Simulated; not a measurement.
**One arrangement of a pair**

The pair of Cu⁺ (SMILES [Cu+], atom 1) and CH2F2 (SMILES FCF, atoms 2–6), both closed shells, in one local arrangement (a lower one may exist), relaxed at PBE0-D4/def2-TZVP:

```
atom    x (Å)    y (Å)    z (Å)
 Cu1  -0.1761   0.4595  -2.1880
  F2  -0.7691   0.8148  -0.0661
  C3   0.0438  -0.1144   0.5454
  F4   0.7206  -0.6916  -0.5080
  H5   0.7555   0.4001   1.1881
  H6  -0.5747  -0.8684   1.0286
```

Computed with an electronic-structure code (basis: def2-TZVPPD, with def2-QZVPPD for the basis limit); correlated methods freeze the cores. The 3s and 3p shells of Cu and Zn are frozen; filled d shells are correlated. B3LYP uses VWN-RPA correlation. Extrapolation: Hartree–Fock as exp(−7.88 √X), correlation as X^−2.97. Interaction energies count from these two fragments, frozen as in the pair, with the counterpoise correction; negative means bound.

(1) What is the interaction energy by CCSD(T) at an estimated basis limit (MP2 extrapolated from triple and quadruple zeta, plus CCSD(T) − MP2 in triple zeta)? (To be estimated.)

T1 diagnostic: at most 0.015.

Answers

(1) By the calculation: -27.88 kcal/mol. Hartree–Fock alone gives -21.09 kcal/mol at the basis limit. It counts from the two fragments frozen as in the pair.

The same quantity by other methods in triple zeta, and each one's difference from that estimate:
```
   method  E_int (kcal/mol)  difference
   PBE-D4            -30.91       -3.03
revPBE-D4            -27.77        0.11
  BLYP-D4            -30.87       -2.99
r2SCAN-D4            -33.33       -5.45
   B97M-V            -32.16       -4.28
  PBE0-D4            -28.57       -0.69
 B3LYP-D4            -29.54       -1.66
 HSE06-D4            -28.45       -0.57
  wB97X-V            -28.38       -0.50
  wB97M-V            -28.47       -0.59
   B2PLYP            -27.34        0.54
       HF            -20.91        6.97
      MP2            -25.04        2.84
     CCSD            -24.75        3.13
  CCSD(T)            -25.42        2.46
```
Differences are method less estimate.

Energy to bend the free fragments (PBE0-D4 minima) into their shapes in the pair, CCSD(T)/def2-TZVPPD: CH2F2 1.03 kcal/mol. This must be added to the interaction energy to get the binding energy from relaxed fragments.

Basis-set superposition shift (counterpoise-corrected less uncorrected): CCSD(T) 1.73; MP2 1.54; HF 0.39; PBE0-D4 0.45; wB97M-V 0.40 kcal/mol.

For scale, one of the runs: CCSD(T)/def2-TZVPPD, 218 basis functions, launched by `dft run in.yaml --threads 4 --pin off --events-out ev --progress --plain --max-ram 9574MiB`. Time: 95 s of wall clock on 4 CPU threads of an Arm Neoverse V2; the host was shared. Peak host memory: 3.4 GiB.
